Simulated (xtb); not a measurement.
xtb input (GFN1-xTB):

```bash
xtb mol.xyz --gfn 1 --sp --chrg 1 --uhf 1
```
mol.xyz:
```
2

Cs    -0.00000000    -0.00000000    -0.98648077
Cl     0.00000000     0.00000000     3.19155545
```

Output:

```
-----------------------------------------------------------
     |                   =====================                   |
     |                           x T B                           |
     |                   =====================                   |
     |                         S. Grimme                         |
     |          Mulliken Center for Theoretical Chemistry        |
     |                    University of Bonn                     |
      -----------------------------------------------------------

   xtb is free software: you can redistribute it and/or modify it under
   the terms of the GNU Lesser General Public License as published by
   the Free Software Foundation, either version 3 of the License, or
   (at your option) any later version.

   xtb is distributed in the hope that it will be useful,
   but WITHOUT ANY WARRANTY; without even the implied warranty of
   MERCHANTABILITY or FITNESS FOR A PARTICULAR PURPOSE.  See the
   GNU Lesser General Public License for more details.

   Cite this work as:
   * C. Bannwarth, E. Caldeweyher, S. Ehlert, A. Hansen, P. Pracht,
     J. Seibert, S. Spicher, S. Grimme, WIREs Comput. Mol. Sci., 2020, 11,
     e01493. DOI: 10.1002/wcms.1493

   for GFN2-xTB:
   * C. Bannwarth, S. Ehlert and S. Grimme., J. Chem. Theory Comput., 2019,
     15, 1652-1671. DOI: 10.1021/acs.jctc.8b01176
   for GFN1-xTB:
   * S. Grimme, C. Bannwarth, P. Shushkov, J. Chem. Theory Comput., 2017,
     13, 1989-2009. DOI: 10.1021/acs.jctc.7b00118
   for GFN0-xTB:
   * P. Pracht, E. Caldeweyher, S. Ehlert, S. Grimme, ChemRxiv, 2019, preprint.
     DOI: 10.26434/chemrxiv.8326202.v1
   for GFN-FF:
   * S. Spicher and S. Grimme, Angew. Chem. Int. Ed., 2020, 59, 15665-15673.
     DOI: 10.1002/anie.202004239

   for ALPB and GBSA implicit solvation:
   * S. Ehlert, M. Stahn, S. Spicher, S. Grimme, J. Chem. Theory Comput.,
     2021, 17, 4250-4261. DOI: 10.1021/acs.jctc.1c00471

   for ddCOSMO and CPCM-X implicit solvation:
   * M. Stahn, S. Ehlert, S. Grimme, J. Phys. Chem. A,
     2023, XX, XXXX-XXXX. DOI: 10.1021/acs.jpca.3c04382

   for DFT-D4:
   * E. Caldeweyher, C. Bannwarth and S. Grimme, J. Chem. Phys., 2017,
     147, 034112. DOI: 10.1063/1.4993215
   * E. Caldeweyher, S. Ehlert, A. Hansen, H. Neugebauer, S. Spicher,
     C. Bannwarth and S. Grimme, J. Chem. Phys., 2019, 150, 154122.
     DOI: 10.1063/1.5090222
   * E. Caldeweyher, J.-M. Mewes, S. Ehlert and S. Grimme, Phys. Chem. Chem. Phys.
     2020, 22, 8499-8512. DOI: 10.1039/D0CP00502A

   for sTDA-xTB:
   * S. Grimme and C. Bannwarth, J. Chem. Phys., 2016, 145, 054103.
     DOI: 10.1063/1.4959605

   in the mass-spec context:
   * V. Asgeirsson, C. Bauer and S. Grimme, Chem. Sci., 2017, 8, 4879.
     DOI: 10.1039/c7sc00601b
   * J. Koopman and S. Grimme, ACS Omega 2019, 4, 12, 15120-15133.
     DOI: 10.1021/acsomega.9b02011

   for metadynamics refer to:
   * S. Grimme, J. Chem. Theory Comput., 2019, 155, 2847-2862
     DOI: 10.1021/acs.jctc.9b00143

   for SPH calculations refer to:
   * S. Spicher and S. Grimme, J. Chem. Theory Comput., 2021, 17, 1701-1714
     DOI: 10.1021/acs.jctc.0c01306

   for ONIOM refer to:
   * C. Plett, A. Katbashev, S. Ehlert, S. Grimme, M. Bursch,
     Phys. Chem. Chem. Phys., 2023, 25, 17860-17868. DOI: 10.1039/D3CP02178E

   for DIPRO refer to:
   * J. Kohn, N. Gildemeister, S. Grimme, D. Fazzi, A. Hansen,
     J. Chem. Phys., 2023, just accepted.

   for PTB refer to:
   * S. Grimme, M. Mueller, A. Hansen, J. Chem. Phys., 2023, 158, 124111.
     DOI: 10.1063/5.0137838

   with help from (in alphabetical order)
   P. Atkinson, C. Bannwarth, F. Bohle, G. Brandenburg, E. Caldeweyher
   M. Checinski, S. Dohm, S. Ehlert, S. Ehrlich, I. Gerasimov, C. Hölzer
   A. Katbashev, J. Kohn, J. Koopman, C. Lavigne, S. Lehtola, F. März, M. Müller,
   F. Musil, H. Neugebauer, J. Pisarek, C. Plett, P. Pracht, F. Pultar,
   J. Seibert, P. Shushkov, S. Spicher, M. Stahn, M. Steiner, T. Strunk,
   J. Stückrath, T. Rose, and J. Unsleber

   ID    Z sym.   atoms
    1   55 Cs     1
    2   17 Cl     2

           -------------------------------------------------
          |                Calculation Setup                |
           -------------------------------------------------

molecular fragmentation (1/2 indicates fragments):
12
# atoms in fragment 1/2:     1     1
 fragment masses (1/2) :      132.91       35.45
CMA distance (Bohr)    :   7.895
constraining FC (au)   :  0.0500

           -------------------------------------------------
          |                 G F N 1 - x T B                 |
           -------------------------------------------------

        Reference                      10.1021/acs.jctc.7b00118
      * Hamiltonian:
        H0-scaling (s, p, d)           1.850000    2.250000    2.000000
        zeta-weighting                 0.000000
      * Dispersion:
        s8                             2.400000
        a1                             0.630000
        a2                             5.000000
        s9                             0.000000
      * Repulsion:
        kExp                           1.500000
        rExp                           1.000000
      * Coulomb:
        alpha                          2.000000
        third order                    atomic
        anisotropic                    false
      * Halogen bond correction:
        rad-scale                      1.300000
        damping                        0.440000

          ...................................................
          :                      SETUP                      :
          :.................................................:
          :  # basis functions                  14          :
          :  # atomic orbitals                  13          :
          :  # shells                            5          :
          :  # electrons                         7          :
          :  # halogen bonds                     0          :
          :  max. iterations                   250          :
          :  Hamiltonian                  GFN1-xTB          :
          :  restarted?                      false          :
          :  GBSA solvation                  false          :
          :  PC potential                    false          :
          :  electronic temp.          300.0000000     K    :
          :  accuracy                    1.0000000          :
          :  -> integral cutoff          0.2500000E+02      :
          :  -> integral neglect         0.1000000E-07      :
          :  -> SCF convergence          0.1000000E-05 Eh   :
          :  -> wf. convergence          0.2000000E-04 e    :
          :  Broyden damping             0.4000000          :
          :  net charge                          1          :
          :  unpaired electrons                  1          :
          ...................................................

 iter      E             dE          RMSdq      gap      omega  full diag
   1     -4.0847027 -0.408470E+01  0.125E+00    2.31       0.0  T
   2     -4.0870664 -0.236363E-02  0.456E-01    3.22       1.0  T
   3     -4.0873591 -0.292752E-03  0.599E-02    3.76       1.2  T
   4     -4.0873642 -0.509810E-05  0.157E-02    3.86       4.5  T
   5     -4.0873643 -0.608183E-07  0.115E-03    3.85      61.3  T
   6     -4.0873643 -0.124266E-08  0.580E-05    3.85    1218.8  T
   7     -4.0873643 -0.224265E-11  0.228E-05    3.85    3107.5  T

   *** convergence criteria satisfied after 7 iterations ***

         #    Occupation            Energy/Eh            Energy/eV
      -------------------------------------------------------------
         1        2.0000           -1.0261683             -27.9235
         2        1.9151           -0.5865855             -15.9618
         3        1.5425           -0.5844886             -15.9047
         4        1.5425           -0.5844886             -15.9047 (HOMO)
         5                         -0.4429224             -12.0525 (LUMO)
         6                         -0.3112181              -8.4687
         7                         -0.3112181              -8.4687
         8                         -0.2661075              -7.2412
         9                         -0.1669397              -4.5427
       ...                                ...                  ...
        13                         -0.1666318              -4.5343
      -------------------------------------------------------------
                  HL-Gap            0.1415662 Eh            3.8522 eV
             Fermi-level           -0.5490162 Eh          -14.9395 eV

 SCC (total)                   0 d,  0 h,  0 min,  0.002 sec
 SCC setup                      ...        0 min,  0.000 sec (  4.477%)
 Dispersion                     ...        0 min,  0.000 sec (  2.002%)
 classical contributions        ...        0 min,  0.000 sec (  1.420%)
 integral evaluation            ...        0 min,  0.000 sec ( 24.556%)
 iterations                     ...        0 min,  0.001 sec ( 43.453%)
 molecular gradient             ...        0 min,  0.000 sec ( 17.902%)
 printout                       ...        0 min,  0.000 sec (  5.285%)

         :::::::::::::::::::::::::::::::::::::::::::::::::::::
         ::                     SUMMARY                     ::
         :::::::::::::::::::::::::::::::::::::::::::::::::::::
         :: total energy              -4.087794704760 Eh    ::
         :: gradient norm              0.005572024952 Eh/a0 ::
         :: HOMO-LUMO gap              3.852212304023 eV    ::
         ::.................................................::
         :: SCC energy                -4.087364271975 Eh    ::
         :: -> electrostatic           0.086159552612 Eh    ::
         :: repulsion energy           0.000000283101 Eh    ::
         :: dispersion energy         -0.000430715886 Eh    ::
         :: halogen bond corr.         0.000000000000 Eh    ::
         :: add. restraining           0.000000000000 Eh    ::
         :: total charge               1.000000000000 e     ::
         :::::::::::::::::::::::::::::::::::::::::::::::::::::

           -------------------------------------------------
          |                Property Printout                |
           -------------------------------------------------

    * Orbital Energies and Occupations

         #    Occupation            Energy/Eh            Energy/eV
      -------------------------------------------------------------
         1        2.0000           -1.0261683             -27.9235
         2        1.9151           -0.5865855             -15.9618
         3        1.5425           -0.5844886             -15.9047
         4        1.5425           -0.5844886             -15.9047 (HOMO)
         5                         -0.4429224             -12.0525 (LUMO)
         6                         -0.3112181              -8.4687
         7                         -0.3112181              -8.4687
         8                         -0.2661075              -7.2412
         9                         -0.1669397              -4.5427
        10                         -0.1669397              -4.5427
        11                         -0.1667718              -4.5381
        12                         -0.1666318              -4.5343
        13                         -0.1666318              -4.5343
      -------------------------------------------------------------
                  HL-Gap            0.1415662 Eh            3.8522 eV
             Fermi-level           -0.5490162 Eh          -14.9395 eV

  Mulliken/CM5 charges         n(s)   n(p)   n(d)
     1Cs    0.92497  0.93203   0.016  0.059  0.000
     2Cl    0.07503  0.06797   1.977  4.948 -0.000

Wiberg/Mayer (AO) data.
largest (>0.10) Wiberg bond orders for each atom

 ---------------------------------------------------------------------------
Note: The following floating-point exceptions are signalling: IEEE_DENORMAL
normal termination of xtb
     #   Z sym  total        # sym  WBO       # sym  WBO       # sym  WBO
 ---------------------------------------------------------------------------
     1  55 Cs   0.139 --     2 Cl   0.139
     2  17 Cl   0.139 --     1 Cs   0.139
 ---------------------------------------------------------------------------

 dipole moment from electron density (au)
     X       Y       Z
   0.0000   0.0000  -1.6062  total (Debye):    4.083

           -------------------------------------------------
          | TOTAL ENERGY               -4.087794704760 Eh   |
          | GRADIENT NORM               0.005572024952 Eh/α |
          | HOMO-LUMO GAP               3.852212304023 eV   |
           -------------------------------------------------

------------------------------------------------------------------------
------------------------------------------------------------------------
 total:
 SCF:
```
